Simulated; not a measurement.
`FC[C@@]1(F)O[C@H]1F` at its PBE0-D4/def2-TZVP geometry, where that method's forces vanish. Charge 0, multiplicity 1.

```xyz
10

F     0.2902   -1.3993    1.6196
C     0.7255   -0.2613    0.9886
C    -0.3788    0.3097    0.1558
F    -1.4582    0.6483    0.8847
O    -0.0040    1.2649   -0.7969
C    -0.5529    0.0677   -1.2637
F     0.2999   -0.7297   -1.9266
H     1.5756   -0.5034    0.3490
H     1.0217    0.4716    1.7451
H    -1.5190    0.1314   -1.7555
```

Task: What forces (eV/Å) does ωB97M-V/def2-TZVPP give on these atoms? (Best estimate.)

Result: Computed: 
```
F1  -0.104 -0.206  0.102
C2   0.284  0.232 -0.049
C3   0.121 -0.153 -0.028
F4  -0.202  0.066  0.133
O5   0.119  0.246 -0.032
C6  -0.399  0.011 -0.048
F7   0.194 -0.155 -0.103
H8  -0.080  0.026  0.052
H9  -0.032 -0.063 -0.078
H10  0.099 -0.003  0.052
```

Wall-clock times of runs on this molecule (10 atoms): PBE0-D4/def2-TZVPP single point, 8.1 s; PBE0-D4/def2-TZVP vibrational analysis, 6.1 min. They ran on 4 threads of Intel Xeon at 2.5 GHz. The hosts were shared, and the program was a development build.
